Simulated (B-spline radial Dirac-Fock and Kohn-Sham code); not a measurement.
The computed values come from an atomic code on a B-spline grid: Dirac-Fock energy differences between relaxed states, corrected for Breit and QED terms. The model has no electron correlation.

Question: Identify the element and charge state from the binding energies below (tabulated ground configuration; the least bound level is included).

```
level  binding energy (eV)
   L3               3708.2
   M1               1061.1
   M3                914.2
   M4                714.1
   M5                707.9
   N1                392.7
 N2,3                349.1
```

Answer: Ag¹⁴⁺: Z = 47 with 33 electrons, [Ar] 3d10 4s2 4p3.

Question: An atom or ion in its tabulated ground configuration has these computed binding energies (the last is its least bound level). Which is it?

```tsv
level	binding energy (eV)
L1	10838.9
L2	10345.6
M2	3063.6
N1	1383.4
N2	1288.6
N3	1232.4
N4,5	1085.6
```

Answer: Er²⁹⁺: Z = 68 with 39 electrons, [Kr] 4d3.

Question: Identify the element and charge state from the binding energies below (tabulated ground configuration; the least bound level is included).

| level | binding energy (eV) |
| --- | --- |
| K | 169402.4 |
| L1 | 42236.1 |
| L2,3 | 36617.1 |

Answer: Rf⁹⁶⁺: Z = 104 with 8 electrons, [He] 2s2 2p4. The hydrogen-like estimate √(E/Ry) = 111.6 for the K level lies 7.6 above Z (screening lowers it, relativity raises it); the outermost level, at 36617.1 eV, fixes the charge.
